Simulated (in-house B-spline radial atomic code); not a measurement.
Whole-atom quantities along the 54-electron series, configuration 1s2 2s2 2p6 3s2 3p6 3d10 4s2 4p6 4d10 4f5/2(6) 4f7/2(2). Breit and QED terms are first order and not part of the total energy; the density at the nucleus is averaged over the nuclear charge. Computed with a radial B-spline atomic code at the basis-set limit: Dirac-Hartree-Fock, jj configuration that fills j = l - 1/2 first, finite nuclei.

| ion | Z | E/Z² (Eh) | Σ<r²> (bohr²) | n(0)/Z³ (bohr⁻³) | Lamb diamagnetic shielding (ppm) | repulsion over attraction | Breit energy (eV) | self-energy (eV) | vacuum polarisation (eV) |
| --- | --- | --- | --- | --- | --- | --- | --- | --- | --- |
| Ir23+ | 77 | -2.9726 | 6.5773 | 3.6327 | 9888.24 | 0.1206 | 525.57 | 444.16 | -83.606 |
| Pt24+ | 78 | ? | ? | ? | ? | ? | ? | ? | ? |
| Au25+ | 79 | ? | ? | ? | ? | ? | ? | ? | ? |
| Hg26+ | 80 | -3.0225 | 5.744 | 4.1053 | 10465.4 | 0.1163 | 600.5 | 516.35 | -101.54 |
| Tl27+ | 81 | -3.0391 | 5.5023 | 4.2835 | 10662.4 | 0.11489 | 627.17 | 542.58 | -108.29 |
| Pb28+ | 82 | ? | ? | ? | ? | ? | ? | ? | ? |
| Bi29+ | 83 | -3.072 | 5.0635 | 4.6621 | 11064.2 | 0.11211 | 683.16 | 598.55 | -123.05 |
| Po30+ | 84 | -3.0884 | 4.8638 | 4.8597 | 11269.1 | 0.11075 | 712.54 | 628.4 | -131.12 |
| At31+ | 85 | -3.1049 | 4.6759 | 5.0959 | 11477 | 0.10939 | 742.88 | 659.55 | -139.75 |
| Rn32+ | 86 | -3.1212 | 4.4987 | 5.2667 | 11687.3 | 0.10805 | 774.16 | 692.04 | -148.77 |
| Fr33+ | 87 | -3.1377 | 4.3314 | 5.515 | 11901.2 | 0.10672 | 806.47 | 725.97 | -158.49 |

(1) Fill in the row of Pt24+.

(2) Fill in the row of Au25+.

(3) Fill in the row of Pb28+.

(4) With what power of Z does the column «self-energy (eV)» change over this range?

Results:

(1) E/Z² (Eh): -2.9893; Σ<r²> (bohr²): 6.2796; n(0)/Z³ (bohr⁻³): 3.7811; Lamb diamagnetic shielding (ppm): 10078.4; repulsion over attraction: 0.11915; Breit energy (eV): 549.72; self-energy (eV): 467.19; vacuum polarisation (eV): -89.226.

(2) E/Z² (Eh): -3.006; Σ<r²> (bohr²): 6.0025; n(0)/Z³ (bohr⁻³): 3.9414; Lamb diamagnetic shielding (ppm): 10270.7; repulsion over attraction: 0.11772; Breit energy (eV): 574.69; self-energy (eV): 491.24; vacuum polarisation (eV): -95.202.

(3) E/Z² (Eh): -3.0556; Σ<r²> (bohr²): 5.2759; n(0)/Z³ (bohr⁻³): 4.4667; Lamb diamagnetic shielding (ppm): 10862; repulsion over attraction: 0.11349; Breit energy (eV): 654.71; self-energy (eV): 569.96; vacuum polarisation (eV): -115.44.

(4) A fit of the logarithm of its size against log Z from Z = 77 to 87 has slope 4.02. One-loop self-energy scales as Z⁴F(Zα), where F varies slowly.

Time and hardware: 11 timed runs behind this took 0.61 to 1.6 s of wall time each (median 0.92 s), on one thread (processor not recorded).
